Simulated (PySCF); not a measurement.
C2H7N2, SMILES [NH]CCN (connectivity only; charge and spin as stated), charge -1, multiplicity 1.

Geometry: PBE-D3(BJ)/def2-SVPD. The multiplicity is an assumed one; no other spin state was optimised. The isomer is the one that the SMILES or the coordinates give; other isomers of the formula were not compared. Other conformers were not sampled.

Two levels are set side by side: PBE/def2-SVPD (PySCF) and CAM-B3LYP/def2-SVPD (PySCF). Same geometry, gas phase. Differences are taken from unrounded values.

| quantity | CAM-B3LYP |
|---|---|
| orbital gap (eV) | 5.28 |
| highest occupied level (eV) | -0.04 |
| lowest empty level (eV) | 5.24 |
| mean polarisability (bohr³) | 63.1 |

Question: What does PBE give, and how far is it from CAM-B3LYP? (The exact figures need the calculation; the answer reports its results.)

Answer: 
```json
[
 {"quantity": "orbital gap (eV)", "PBE": "1.54", "PBE minus CAM-B3LYP": "-3.74"},
 {"quantity": "highest occupied level (eV)", "PBE": "2.34", "PBE minus CAM-B3LYP": "2.37"},
 {"quantity": "lowest empty level (eV)", "PBE": "3.87", "PBE minus CAM-B3LYP": "-1.37"},
 {"quantity": "mean polarisability (bohr³)", "PBE": "76.0", "PBE minus CAM-B3LYP": "13.0"}
]
```

Without exact exchange PBE keeps part of each electron's self-repulsion, which lifts occupied levels and narrows the gap. PBE's more diffuse valence density responds more strongly to a field. Differences between two approximate levels are no errors against the true value.

Rough cost on one machine, each run with all the roots and properties that it gave: CAM-B3LYP against PBE within a factor of 2.
